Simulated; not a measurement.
Stepwise reaction of `C[SiH3]` with hydrogen fluoride, as a gas-phase model of exchange steps in deposition or etching. ΔE in kJ/mol; ΔG adds harmonic PBE0-D4 terms to CCSD(T)/CBS, at 1 bar.

Isolated molecules relaxed with PBE0-D4/def2-TZVP; ΔE leaves out vibrations. CBS: MP2 limit from def2 TZ/QZ plus the TZ coupled-cluster correction, frozen cores. This one scheme is used for every species. DFT in def2-TZVPP. B3LYP here is the variant with VWN-RPA as its local correlation; programs differ in this.

```tsv
step	reaction	PBE-D4	B3LYP-D4	ωB97M-V	CCSD(T)/CBS	ΔG(600 K)
1	`C[SiH3]` + H–F → `C[SiH2]F` + H₂	-109.7	-119.1	-119.3	-116.3	-118.8
2	`C[SiH2]F` + H–F → `C[SiH](F)F` + H₂	-132.8	-140.8	-141.6	-137.9	-134.7
3	`C[SiH](F)F` + H–F → `C[Si](F)(F)F` + H₂	-134.7	-142.6	-144.1	-140.8	-131.2
```

Q: By hand: ΔE of the 3 steps together at CCSD(T)/CBS.

A: (-116.3) + (-137.9) + (-140.8) = -395.0 kJ/mol, or -131.7 kJ/mol a step.

In ΔE each step is lower than the one before. All are downhill at CCSD(T)/CBS. ΔG lies between -134.7 and -118.8 kJ/mol a step. PBE-D4 differs from CCSD(T)/CBS by 5.1 to 6.6 kJ/mol a step. Isolated molecules leave out the surface, adducts and barriers. Largest T1 diagnostic: 0.011.

Wall times of runs on species here (2 to 8 atoms): PBE-D4/def2-TZVPP single point (6 runs), 0.1 to 2.5 s each; PBE0-D4/def2-TZVP vibrational analysis (6 runs), 0.15 s to 2.1 min each. They ran on 2 to 4 threads of AMD EPYC 7R13 or Arm Neoverse V2 (where recorded). Some hosts were shared, and the program was a development build.
